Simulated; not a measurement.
Question: Species: the francium ion Fr33+. Configuration: [Kr] 4d10 4f8. All-electron calculation, non-relativistic Kohn-Sham, TPSS, spin-polarised, spherical densities, point nucleus; open shells are filled with parallel spins first (spin-orbit coupling, left out, can overturn this in heavy ions); meta-GGA in the generalised Kohn-Sham scheme; relativity is left out, which matters for an element this heavy. Program: a radial shooting solver on a logarithmic mesh with Libxc functionals. Some entries of the table are withheld. Estimate them.

orbital,occ.,eigenvalue (eV),<r> (bohr)
1s down,1,-90583.22,0.01738
1s up,1,-90583.19,0.01738
2s up,1,-16429.00,0.07292
2s down,1,-16428.71,0.07292
2p up,3,-15895.51,0.06155
2p down,3,-15895.33,0.06154
3s up,1,-4873.152,0.1818
3s down,1,-4863.806,0.1816
3p up,3,-4617.754,0.1727
3p down,3,-4609.266,0.1725
3d up,5,-4143.445,0.1501
3d down,5,-4137.254,0.1499
4s up,1,-1924.909,0.3784
4s down,1,-1914.841,0.3791
4p up,3,(1),0.3768
4p down,3,(2),0.3776
4d up,5,-1595.575,(3)
4d down,5,-1584.550,(4)
4f up,7,-1311.494,0.3473
4f down,1,-1298.396,0.3488

Answer: 
(1) 4p up eigenvalue (eV): -1808.686
(2) 4p down eigenvalue (eV): -1798.384
(3) 4d up <r> (bohr): 0.3697
(4) 4d down <r> (bohr): 0.3709

Timing: the calculation behind this took 0.15 s on one thread (processor not recorded).
